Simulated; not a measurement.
Problem. Species: Db4+. Configuration: [Xe] 4f14 5d10 5f14 6s1.5 6p6 6d1 7d0.5 (fractional occupations, a model configuration). Calculated with a radial shooting solver on a logarithmic mesh with Libxc functionals: scalar-relativistic Kohn-Sham, SOGGA, spin-unpolarised, spherical densities, finite nucleus; Fermi nuclear charge, rms radius 5.96 fm (estimated from 0.836 A^(1/3) + 0.57 fm). Some entries of the table are withheld. Estimate them.

| orbital | occ. | eigenvalue (eV) | <r> (bohr) | <1/r> (bohr^-1) |
|---|---|---|---|---|
| 1s | 2 | -161624.5 | 0.01106 | 159.6 |
| 2s | 2 | -31935.16 | 0.04636 | 37.72 |
| 2p | 6 | -25045.38 | 0.04521 | 28.72 |
| 3s | 2 | -8427.164 | 0.1203 | 13.66 |
| 3p | 6 | -6568.629 | 0.1279 | 11.19 |
| 3d | 10 | -5278.698 | 0.1173 | 10.19 |
| 4s | 2 | -2343.328 | 0.2573 | 5.989 |
| 4p | 6 | -1739.912 | 0.2836 | 5.038 |
| 4d | 10 | -1248.374 | 0.2928 | (1) |
| 4f | 14 | -767.5559 | 0.2806 | 4.186 |
| 5s | 2 | -596.1499 | 0.5154 | 2.805 |
| 5p | 6 | -399.3606 | 0.5894 | 2.347 |
| 5d | 10 | -226.5857 | 0.6743 | 1.984 |
| 6s | 1.5 | -128.5682 | 1.101 | 1.217 |
| 6p | 6 | -80.3306 | 1.368 | 0.9480 |
| 5f | 14 | -68.5338 | 0.8849 | 1.480 |
| 6d | 1 | -41.2273 | 1.893 | 0.6668 |
| 7s | 0 | -39.8305 | 2.463 | 0.5192 |
| 7p | 0 | -28.8446 | 3.122 | 0.4056 |
| 7d | 0.5 | -19.0970 | 4.234 | (2) |

Solution. 
(1) 4d <1/r> (bohr^-1): 4.531
(2) 7d <1/r> (bohr^-1): 0.3013

Time and hardware: the calculation behind this took 0.18 s on one thread (processor not recorded).
